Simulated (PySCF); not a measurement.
**A survey of $^{15}$N NMR shifts**

Relativity neglected, gas phase, averaged over atoms made equivalent by symmetry, fast rotation or ring inversion, one computed conformer. GFN2-xTB geometry; NMR shieldings at PBE0/pcSseg-1/GIAO; PySCF 2.14.

Shieldings were converted by a linear fit to measured shifts: $^{15}$N: δ = -148.07 − 0.921σ (rms 6.3 ppm, 71 shifts vs CH3NO2, solution or neat liquid). Occasional misses reach two or three times the rms, and more in compound classes unlike the fitted ones.

Task: Give the $^{15}$N shifts of `P[Si@H]1CCCN[SiH2][SiH2]1`, `N#CC[Si@@H]1NC[Si@@H](O)N1`, `C1CN[SiH2][SiH2]C1`, `C=CCN([SiH3])[SiH3]`, `CN[Si@H](P)c1ccccn1`.

Result: 
```json
{"compound": "P[Si@H]1CCCN[SiH2][SiH2]1", "environment": "nitrogen bonded to C, Si, H, in a 7-membered ring", "δ (ppm)": "-365.3"}
{"compound": "[N:1]#[C:2][CH2:3][Si@@H:4]1[NH:5][CH2:6][Si@@H:7]([OH:8])[NH:9]1", "environment": "N1: nitrile nitrogen", "δ (ppm)": "-121.8"}
{"compound": "[N:1]#[C:2][CH2:3][Si@@H:4]1[NH:5][CH2:6][Si@@H:7]([OH:8])[NH:9]1", "environment": "N9: nitrogen bonded to 2 Si, H, in a 5-membered ring", "δ (ppm)": "-351.6"}
{"compound": "[N:1]#[C:2][CH2:3][Si@@H:4]1[NH:5][CH2:6][Si@@H:7]([OH:8])[NH:9]1", "environment": "N5: nitrogen bonded to C, Si, H, in a 5-membered ring", "δ (ppm)": "-377.0"}
{"compound": "C1CN[SiH2][SiH2]C1", "environment": "nitrogen bonded to C, Si, H, in a 6-membered ring", "δ (ppm)": "-376.9"}
{"compound": "C=CCN([SiH3])[SiH3]", "environment": "nitrogen bonded to C, 2 Si", "δ (ppm)": "-381.3"}
{"compound": "[CH3:1][NH:2][Si@H:3]([PH2:4])[c:5]1[cH:6][cH:7][cH:8][cH:9][n:10]1", "environment": "N10: pyridine-type ring nitrogen", "δ (ppm)": "-53.5"}
{"compound": "[CH3:1][NH:2][Si@H:3]([PH2:4])[c:5]1[cH:6][cH:7][cH:8][cH:9][n:10]1", "environment": "N2: nitrogen bonded to C, Si, H", "δ (ppm)": "-374.6"}
```

Cost: 5 timed runs behind this (PBE0/pcSseg-1 NMR shielding; inputs of 17 to 22 atoms) took 24 to 99 s of wall time each (median 64 s), on one thread of Arm Neoverse N1 or Arm Neoverse V1. The hosts were shared, so the times are rough.
